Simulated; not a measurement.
Task: The mean radii <r> (bohr) of the occupied orbitals of an atom or ion are listed with their occupations. All-electron calculation, scalar-relativistic Kohn-Sham, LDA (Slater exchange, Perdew-Wang correlation), spin-polarised, spherical densities, finite nucleus; Fermi nuclear charge, rms radius of each element as measured or else 0.836 A^(1/3) + 0.57 fm. Program: a radial shooting solver on a logarithmic mesh with Libxc functionals.

| orbital | occ. | <r> |
|---|---|---|
| 1s up | 1 | 0.01281 |
| 1s down | 1 | 0.01281 |
| 2s up | 1 | 0.05375 |
| 2s down | 1 | 0.05375 |
| 2p up | 3 | 0.05066 |
| 2p down | 3 | 0.05066 |
| 3s up | 1 | 0.1388 |
| 3s down | 1 | 0.1388 |
| 3p up | 3 | 0.1439 |
| 3p down | 3 | 0.1439 |
| 3d up | 5 | 0.1312 |
| 3d down | 5 | 0.1312 |
| 4s up | 1 | 0.2989 |
| 4s down | 1 | 0.2989 |
| 4p up | 3 | 0.3237 |
| 4p down | 3 | 0.3237 |
| 4d up | 5 | 0.3348 |
| 4d down | 5 | 0.3348 |
| 4f up | 7 | 0.3266 |
| 4f down | 7 | 0.3265 |
| 5s up | 1 | 0.6079 |
| 5s down | 1 | 0.6075 |
| 5p up | 3 | 0.6808 |
| 5p down | 3 | 0.6805 |
| 5d up | 5 | 0.7730 |
| 5d down | 4 | 0.7733 |
| 6s up | 1 | 1.200 |
| 6s down | 1 | 1.203 |
| 5f up | 1 | 0.9532 |
| 6p up | 3 | 1.373 |
| 6p down | 3 | 1.378 |

Name the element and its charge. Open shells, if any, are filled with parallel spins first.

Result: Z = 96, curium, charge +10: Cm10+ in [Xe] 4f14 5d9 5f1 6s2 6p6. The 1s radius gives Z: for a bare nucleus <r> = (2 gamma + 1)/(2Z) with gamma = sqrt(1 - (Z/c)^2), 0.01264 bohr for Z = 96, and screening makes it slightly larger (0.01281 here). The occupations add up to 86, and the charge is Z minus that.

Cost: the calculation behind this took 0.39 s of wall time on one thread (processor not recorded).
